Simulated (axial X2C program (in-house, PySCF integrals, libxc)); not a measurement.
**Levels of RgO by electron attachment to RgO⁺ (EOM-EA-CCSD)**

Computed with an axial X2C code built on PySCF integrals: two-component X2C with atomic mean-field Coulomb and Gaunt terms, Gaussian nuclei, basis Rg dyall-acv3z, O dyall-av3z with contracted cores.

R = 1.779 Å (near the PBE0 minimum at charge 0 of the determinant lowest at the starting distance; the state shown can have its own minimum elsewhere).

Levels of RgO obtained by attaching an electron to RgO⁺:

| Ω | binding energy (eV) | above lowest (cm⁻¹) | attached spinor | one-particle weight |
| --- | --- | --- | --- | --- |
| 3/2 | 9.715 | 0 | 46% O pπ, 36% Rg dπ | 0.94 |
| 1/2 | 8.615 | 8873 | 29% Rg pσ, 27% Rg dσ, 13% Rg sσ | 0.95 |
| 1/2 | 4.993 | 38086 | 71% Rg pπ, 11% O pπ | 0.95 |
| 3/2 | 3.863 | 47198 | 78% Rg pπ, 14% O pπ | 0.69 |
| 1/2 | 2.732 | 56325 | 42% Rg pσ, 32% Rg sσ, 8% O sσ | 0.98 |

This point took 38 s on 1 thread of Intel(R) Xeon(R) Processor @ 2.30GHz (shared host).

Reference electrons by ω block (each with its −ω partner): 1/2: 32, 3/2: 17, 5/2: 8, 7/2: 2. 16 electrons of RgO⁺ correlated (inner shells frozen), 92 natural virtual spinors (a truncated set); levels can be off by some tenths of an eV. Roots sought by Ω: (1/2: 5, 3/2: 4, 5/2: 2, 7/2: 1); the list ends where they run out and leaves out roots under 60 % one-particle weight. The solver can skip a root, and states that need a further excitation, which the method places far too high, are missing though they may lie low or lowest. T1 of the reference 0.040 (Lee–Taylor). The reference was not checked to be the lowest state of its species. Number of frozen shells: Rg 6 s, 5 p, 3 d, 2 f; O 1 s. Large amplitudes in the reference (orbital relaxation or multireference character) lower the reliability. Left out with split weight: Ω = 3/2 at 3.63 eV (0.31).
